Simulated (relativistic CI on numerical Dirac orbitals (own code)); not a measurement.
## Forbidden lines of Md XVII

Calculated at this level of theory: Dirac-Coulomb-Breit CI, KLI orbitals optimised for each configuration, QED by a radiative potential, unscaled Slater integrals (own radial code, finite nucleus).

Configuration list (outside the closed core [Xe] 4f14 5d10): 5f5.6s2, 5f4.6s2.6p, 5f6.6s, 5f3.6s2.6p.7s, 5f4.6s2.7s, 5f4.6s2.8s, 5f3.6s2.7s2, 5f2.6s2.6p.7s2, 5f2.6s2.7s2.8s. Double excitations out of closed p, d and f shells are left out; levels of such configurations are missing from the list, as are those of other unlisted configurations, and high levels can miss mixing partners.

| λ vac (nm) | Lower | Upper | Type | A (s⁻¹) | log gf |
| --- | --- | --- | --- | --- | --- |
| 250.70 | 5f4.6s2.6p 6K°_9/2 [1] | 5f4.6s2.6p 4H°_11/2 [16] | M1 | 8.48e+01 | -6.02 |
| 264.53 | 5f4.6s2.6p 6K°_9/2 [1] | 5f4.6s2.6p 4H°_9/2 [13] | M1 | 2.73e+02 | -5.54 |
| 283.65 | 5f4.6s2.6p 6K°_9/2 [1] | 5f4.6s2.6p 4H°_7/2 [11] | M1 | 6.75e+01 | -6.19 |
| 302.62 | 5f4.6s2.6p 6K°_11/2 [3] | 5f4.6s2.6p 2H°_11/2 [26] | M1 | 4.46e+01 | -6.13 |
| 316.57 | 5f4.6s2.6p 6K°_11/2 [3] | 5f4.6s2.6p 4L°_13/2 [25] | M1 | 6.40e+02 | -4.87 |
| 321.03 | 5f4.6s2.6p 4H°_7/2 [2] | 5f4.6s2.6p 6G°_7/2 [22] | M1 | 7.90e+01 | -6.01 |
| 357.47 | 5f4.6s2.6p 4G°_5/2 [4] | 5f4.6s2.6p 6G°_7/2 [22] | M1 | 7.36e+01 | -5.95 |
| 402.87 | 5f4.6s2.6p 6K°_9/2 [1] | 5f4.6s2.6p 4H°_9/2 [5] | M1 | 6.88e+01 | -5.78 |
| 430.68 | 5f4.6s2.6p 4H°_9/2 [5] | 5f4.6s2.6p 4G°_9/2 [23] | M1 | 5.73e+00 | -6.80 |
| 455.07 | 5f4.6s2.6p 4H°_7/2 [2] | 5f4.6s2.6p 4H°_9/2 [13] | M1 | 1.59e+02 | -5.31 |
| 481.16 | 5f4.6s2.6p 4G°_5/2 [4] | 5f4.6s2.6p 4P°_5/2 [15] | M1 | 9.04e+01 | -5.73 |
| 492.77 | 5f4.6s2.6p 6K°_13/2 [6] | 5f4.6s2.6p 4L°_13/2 [25] | M1 | 6.10e+01 | -5.51 |
| 514.76 | 5f4.6s2.6p 4H°_7/2 [2] | 5f4.6s2.6p 4H°_7/2 [11] | M1 | 4.50e+00 | -6.84 |
| 519.71 | 5f4.6s2.6p 6K°_13/2 [6] | 5f4.6s2.6p 6H°_13/2 [24] | M1 | 1.47e+01 | -6.08 |
| 524.12 | 5f4.6s2.6p 4G°_5/2 [4] | 5f4.6s2.6p 4G°_5/2 [14] | M1 | 8.57e+00 | -6.67 |
| 559.57 | 5f4.6s2.6p 6K°_9/2 [1] | 5f4.6s2.6p 6K°_11/2 [3] | M1 | 2.80e+02 | -4.80 |
| 615.33 | 5f4.6s2.6p 4G°_5/2 [4] | 5f4.6s2.6p 4H°_7/2 [11] | M1 | 1.37e+01 | -6.21 |
| 663.73 | 5f4.6s2.6p 4H°_9/2 [5] | 5f4.6s2.6p 4H°_11/2 [16] | M1 | 1.22e+02 | -5.02 |
| 667.55 | 5f5.6s2 6H°_5/2 [8] | 5f5.6s2 6H°_5/2 [21] | M1 | 2.15e+01 | -6.06 |
| 744.73 | 5f4.6s2.6p 6G°_3/2 [7] | 5f4.6s2.6p 4D°_1/2 [19] | M1 | 2.20e+01 | -6.44 |
| 885.35 | 5f4.6s2.6p 6K°_11/2 [3] | 5f4.6s2.6p 6K°_13/2 [6] | M1 | 7.60e+01 | -4.90 |
| 932.62 | 5f4.6s2.6p 6K°_13/2 [6] | 5f4.6s2.6p 4H°_11/2 [16] | M1 | 4.68e+00 | -6.14 |
| 953.63 | 5f4.6s2.6p 4G°_5/2 [4] | 5f4.6s2.6p 6G°_3/2 [7] | M1 | 2.06e+01 | -5.95 |
| 958.47 | 5f4.6s2.6p 4H°_9/2 [5] | 5f4.6s2.6p 4H°_7/2 [11] | M1 | 9.10e+00 | -6.00 |
| 1016.0 | 5f4.6s2.6p 4F°_3/2 [9] | 5f4.6s2.6p 4D°_1/2 [19] | M1 | 2.15e+01 | -6.18 |
| 1111.9 | 5f4.6s2.6p 4H°_7/2 [2] | 5f4.6s2.6p 4H°_9/2 [5] | M1 | 2.47e+01 | -5.34 |
| 1173.8 | 5f4.6s2.6p 4H°_11/2 [16] | 5f4.6s2.6p 6H°_13/2 [24] | M1 | 1.95e+01 | -5.25 |
| 1438.7 | 5f4.6s2.6p 6K°_11/2 [3] | 5f4.6s2.6p 4H°_9/2 [5] | M1 | 3.60e+00 | -5.95 |
| 1685.0 | 5f4.6s2.6p 6K°_13/2 [6] | 5f4.6s2.6p 4L°_15/2 [10] | M1 | 6.84e+00 | -5.33 |
| 1927.4 | 5f4.6s2.6p 4L°_15/2 [10] | 5f4.6s2.6p 2L°_17/2 [18] | M1 | 2.43e+00 | -5.61 |

Terms are leading LS components. Brackets give the number of a level in order of energy, since labels repeat. The list gives strong lines, with weight on those to low levels, among the lowest 200 of 2411 levels, so that lines to higher ones, which can be the strongest, are missing. Levels whose partners in the same complex of configurations lie outside the list can be far off, and so can their lines. Rates are taken at the computed energies, electric ones in the length gauge.

At this charge transitions that keep the count of f electrons are usually good to a few per cent. Terms inside the open d or f shell come out 10 to 20 % too wide with unscaled integrals. Levels that differ in their count of f electrons can be misplaced by several ten thousand cm⁻¹, since the correlation energy of f electrons is missing or only estimated; rates across such gaps can be off by orders of magnitude. The computed lowest level isn't the tabulated ground level, which NIST ASD gives as 5f5 °; for such ions that label comes from theory and may be the wrong one.

LS names give the leading component of a level, which can be under half, so a name can repeat, a term be missing and a line seem to break the LS rules.

The run behind this took 2.8 s of wall time on one thread of AMD EPYC 7R43 (Zen 3). The host was shared with other jobs, which can slow a run.
